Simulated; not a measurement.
Neutral actinium inside a hard spherical wall (all orbitals vanish at R), configuration held at [Rn] 6d1 7s2 and not refilled when levels cross. Method: scalar-relativistic Kohn-Sham, LDA (Slater exchange, VWN5 correlation), spin-polarised, spherical densities, point nucleus; open shells are filled with parallel spins first (spin-orbit coupling, left out, can overturn this in heavy ions); computed with a radial shooting solver on a logarithmic mesh with Libxc functionals. Eigenvalues in eV for spin up, with the zero of energy where the potential of the charges vanishes at infinity; a dash marks a level that is unbound or too diffuse for the functional's potential to be trusted. A positive occupied level is held by the wall or, in an anion where self-interaction has pushed it up, behind a barrier. The pressure on the wall is -dE/dV.

| R (bohr) | E (hartree) | kinetic (hartree) | e(6s) | e(6p) | e(7s) | e(6d) | e(7p, empty) | e(7d, empty) | pressure (GPa) |
|---|---|---|---|---|---|---|---|---|---|
| free | -25690.8519 | 29843.220 | -40.880 | -20.358 | -4.229 | -2.535 | -1.322 | - | 0 |
| 20 | -25690.8519 | 29843.220 | -40.880 | -20.358 | -4.229 | -2.535 | -1.321 | 0.636 | < 0.0001 |
| 12 | -25690.8514 | 29843.226 | -40.835 | -20.315 | -4.197 | -2.498 | -1.205 | 1.851 | 0.00820 |
| 10 | -25690.8483 | 29843.253 | -40.667 | -20.153 | -4.067 | -2.357 | -0.893 | 3.126 | 0.0831 |
| 8 | -25690.8269 | 29843.394 | -40.013 | -19.532 | -3.479 | -1.787 | 0.263 | 6.265 | 0.869 |
| 5 | -25690.3803 | 29845.417 | -35.460 | -15.355 | 3.628 | 3.240 | 11.834 | 26.893 | 47.5 |
| 2 | -25652.0216 | 29977.025 | 50.465 | 90.824 | 266.04 | 150.68 | 320.57 | 389.77 | 48700 |
| 1.5 | -25562.3990 | 30247.681 | 220.17 | 294.59 | 674.04 | 389.78 | 764.03 | 859.36 | 358000 |

Run times: 8 timed runs behind this took 0.27 to 0.3 s of wall time each (median 0.29 s), on one thread (processor not recorded).
